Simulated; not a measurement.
Reaction (germylene formation by 1,1-elimination): `C[O][Ge]([F])([F])[F]` → F₂ + `C[O][Ge][F]`

Program: an electronic-structure code. Geometries: PBE0-D4/def2-TZVP. ΔE: electronic, gas phase. CBS: MP2 limit from def2 TZ/QZ plus the TZ coupled-cluster correction, frozen cores. This one scheme is used for every species. For Ge outer-core shells are correlated without core-valence functions, which leaves a few kJ/mol of doubt a bond. Scalar relativity is left out up to krypton. Each species was taken in one conformer, which may not be the lowest.

```csv
level,ΔE (eV)
CCSD/def2-SVP,7.22
CCSD(T)/def2-SVP,7.10
```

Task: What does CCSD(T)/CBS give? (Best estimate.)

Result: Computed: +7.24 eV. The listed levels differ from it by -0.02, -0.14 eV.

Largest T1 diagnostic among the species: 0.015.

At CCSD(T), def2-SVP lies −0.13 eV from the extrapolated value and def2-TZVPP +0.10 eV. In def2-TZVPP, CCSD(T) changes the Hartree–Fock value by −0.58 eV (the triples alone add −0.11 eV) and MP2 changes it by −0.18 eV.

CCSD(T)/CBS has its own doubt, a few kJ/mol and more with outer-core shells, so smaller differences from it don't rank the levels.

Wall times of runs on species here (2 to 9 atoms): PBE0-D4/def2-TZVPP single point (3 runs), 0.25 to 24 s each on 2 threads; CCSD(T)/def2-TZVPP single point (3 runs), 0.75 to 71 s each on 2 threads, plus one NVIDIA H100 GPU for one of the runs. The processor wasn't recorded. Some GPUs were shared with other jobs. The program was a development build.
